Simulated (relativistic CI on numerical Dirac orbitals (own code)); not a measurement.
# Level scheme of Bh43+

Calculated at this level of theory: Dirac-Coulomb-Breit CI, orbitals from a KLI potential per configuration, model QED (radiative potential, 1s self-energy scaled to tabulated hydrogen-like ionisation energies), unscaled Slater integrals (own radial code, finite nucleus).

Configurations in the expansion (outside the closed core [Kr] 4d10): 4f¹⁴5s²5p², 4f¹⁴5s5p³, 4f¹⁴5s²5p5d, 4f¹⁴5p⁴, 4f¹⁴5s²5d², 4f¹⁴5s²5p5f, 4f¹⁴5s5p²5d, 4f¹⁴5s²5p5g, 4f¹⁴5s²5f², 4f¹⁴5s5p²5f, 4f¹⁴5p²5d², 4f¹²5s²5p⁴, 4f¹⁴5s²5d5f, 4f¹⁴5s5p²5g, 4f¹⁴5p³5d, 4f¹⁴5s5p5d², 4f¹³5s²5p³, 4f¹⁴5s²5p6s, 4f¹⁴5s²5g², 4f¹³5s5p⁴, 4f¹⁴5s²5d6s, 4f¹⁴5p²5f², 4f¹⁴5s²5d5g, 4f¹⁴5s²5p6p, 4f¹⁴5p³5f, 4f¹⁴5s5p5d5f, 4f¹⁴5s²5f6s, 4f¹⁴5p³6s, 4f¹³5s5p³5d, 4f¹⁴5s5p5d6s, 4f¹³5s²5p5d², 4f¹⁴5s5p²6s, 4f¹⁴5p²5g², 4f¹⁴5s²5p6d, 4f¹³5s²5p²5d, 4f¹⁴5s²5f5g. Levels of other configurations are missing.

The lowest level is 4f¹⁴5s²5p² ³P0, with 68 % of that term; Hund's rules for 4f¹⁴5s²5p² give ³P with J = 0, in agreement.

| No. | Configuration | Term | J | E (10³ cm⁻¹) | % | Landé g | Lifetime (s) |
| --- | --- | --- | --- | --- | --- | --- | --- |
| 1 | 4f¹⁴5s²5p² | ³P | 0 | 0.0 | 68 |  |  |
| 2 | 4f¹⁴5s²5p² | ³P | 1 | 1558.5 | 100 | 1.497 | 2.48e-08 |
| 3 | 4f¹⁴5s²5p² | ¹D | 2 | 1585.8 | 65 | 1.167 | 8.44e-08 |
| 4 | 5s5p³(2P°) | ³P° | 2 | 2371.0 | 48 | 1.522 | 2.18e-11 |
| 5 | 5s5p³(2D°) | ³D° | 1 | 2469.8 | 31 | 1.117 | 5.31e-13 |
| 6 | 4f¹⁴5s²5p5d | ³F° | 2 | 2795.9 | 75 | 0.759 | 2.07e-11 |
| 7 | 4f¹⁴5s²5p5d | ³D° | 1 | 2912.7 | 50 | 0.842 | 1.56e-13 |
| 8 | 4f¹⁴5s²5p5d | ³P° | 2 | 3136.7 | 47 | 1.291 | 1.14e-12 |
| 9 | 4f¹⁴5s²5p5d | ³F° | 3 | 3140.8 | 49 | 1.111 | 1.48e-12 |
| 10 | 4f¹⁴5s²5p² | ³P | 2 | 3166.6 | 65 | 1.324 | 3.52e-09 |
| 11 | 4f¹⁴5s²5p² | ¹S | 0 | 3228.3 | 67 |  | 3.35e-09 |
| 12 | 5s5p²(1S)<2S>5d | ³D | 1 | 3615.1 | 46 | 0.463 | 8.55e-12 |
| 13 | 5s5p²(1S)<2S>5d | ³D | 2 | 3640.4 | 30 | 1.127 | 8.40e-12 |
| 14 | 5s5p³(2D°) | ³D° | 2 | 3893.7 | 50 | 1.554 | 1.31e-12 |
| 15 | 5s5p²(1S)<2S>5d | ³D | 3 | 3939.7 | 36 | 1.344 | 1.41e-12 |
| 16 | 5s5p³(2D°) | ³D° | 3 | 3958.6 | 98 | 1.325 | 1.56e-12 |
| 17 | 5s5p²(3P)<4P>5d | ³F | 2 | 3988.3 | 27 | 1.037 | 1.36e-12 |
| 18 | 5s5p³(2P°) | ³P° | 0 | 3994.0 | 97 |  | 7.78e-13 |
| 19 | 5s5p³(2P°) | ³P° | 1 | 4051.4 | 38 | 1.307 | 4.16e-13 |
| 20 | 5s5p³(2D°) | ¹D° | 2 | 4058.1 | 72 | 1.091 | 3.10e-13 |
| 21 | 5s5p³(4S°) | ³S° | 1 | 4065.6 | 32 | 1.346 | 2.76e-13 |
| 22 | 4f¹⁴5s²5p5d | ³D° | 2 | 4453.8 | 50 | 1.050 | 1.85e-13 |
| 23 | 4f¹⁴5s²5p5d | ³P° | 0 | 4467.0 | 96 |  | 2.22e-13 |
| 24 | 4f¹⁴5s²5p5d | ³F° | 3 | 4468.9 | 49 | 1.088 | 2.42e-13 |
| 25 | 4f¹⁴5s²5p5d | ³P° | 1 | 4469.5 | 56 | 1.105 | 2.14e-13 |
| 26 | 4f¹⁴5s²5p5f | ³G | 3 | 4628.7 | 72 | 0.821 | 9.54e-13 |
| 27 | 4f¹⁴5s²5p5d | ³F° | 4 | 4664.4 | 99 | 1.246 | 7.28e-09 |
| 28 | 4f¹⁴5s²5p5f | ³F | 2 | 4671.3 | 45 | 0.882 | 9.36e-13 |
| 29 | 4f¹⁴5s²5p5d | ³P° | 2 | 4704.7 | 44 | 1.237 | 1.92e-12 |
| 30 | 4f¹⁴5s²5p5f | ³D | 3 | 4734.4 | 52 | 1.200 | 1.08e-12 |

Energies count from the lowest computed level; ° marks odd parity; lifetimes are radiative, by E1, M1, E2, M2 decay to levels of this space only. Percentages are summed over parent terms; the parents shown are those of the largest component, closed shells are left out there, and <> holds an intermediate term.

The mean weight of the leading LS term, summed over parents, in these 30 levels is 58 %, and that of the leading jj configuration (from the same eigenvectors) 98 %, so jj coupling describes them better and the LS labels are nominal.

At this charge energies of transitions that change n are usually good to better than 1 %, and those within a shell (Δn = 0) to a few per cent.

LS names give the leading component of a level, which can be under half, so a name can repeat, a term be missing and a line seem to break the LS rules.

The run behind this took 3.2 s of wall time on one thread (processor not recorded).
